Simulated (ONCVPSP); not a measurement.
**Pd: ONCV pseudisation with LDA (Perdew-Zunger), scalar-relativistic reference atom.**

| Item | Value |
| --- | --- |
| Element | palladium |
| Generator | ONCVPSP 4.0.1 |
| Type | optimised norm-conserving Vanderbilt (ONCV) |
| Functional | LDA (Perdew-Zunger) |
| Relativity | scalar-relativistic |
| Frozen core | [Ar] 3d10 |
| Valence charge | 18 |
| Reference configuration | 4s2 4p6 4d10 |
| Partial waves | 4s: rc 1.40 bohr, ncon 4, nbas 7, qcut 8.9 1/bohr, 2 projectors, debl 3.5 Ha; 4p: rc 1.70 bohr, ncon 5, nbas 8, qcut 8.2 1/bohr, 2 projectors, debl 2 Ha; 4d: rc 1.30 bohr, ncon 3, nbas 7, qcut 6.6 1/bohr, 2 projectors, debl 0.5 Ha |
| Local potential | polynomial inside 1.25 bohr (lpopt 5, dvloc0 0 Ha) |
| Core correction | Teter function, fcfact 4.25, rcfact 1.7 |

All-electron outer shells of the reference configuration (LDA (Perdew-Zunger), scalar-relativistic, ld1.x):

```json
{"shell": "4s", "level (eV)": "-85.44", "outermost node (bohr)": "0.45", "outermost maximum (bohr)": "0.85"}
{"shell": "4p", "level (eV)": "-51.36", "outermost node (bohr)": "0.46", "outermost maximum (bohr)": "0.91"}
{"shell": "4d", "level (eV)": "-4.31", "outermost node (bohr)": "0.45", "outermost maximum (bohr)": "1.10"}
```

(1) Estimate the cutoffs (Ha) at which the residual kinetic energy of the hardest occupied pseudo-wave falls to 1 and 0.1 mHa per electron.

(2) What does a ghost test show?

(3) Which valence shell sets the plane-wave cutoff?

Results:

(1) 62 Ha and 120 Ha.

(2) No bound ghost flagged; GHOST(+) flags only above 600 eV.

(3) 4d: 62 Ha for 1 mHa per electron, against 30 Ha for 4s.

Its largest configuration-test error is -20 meV (4s2 4p6 4d8). 1 of 4 tests not solved or not reliable.

The ONCVPSP run behind this took 3 s of wall time on one thread (processor not recorded).
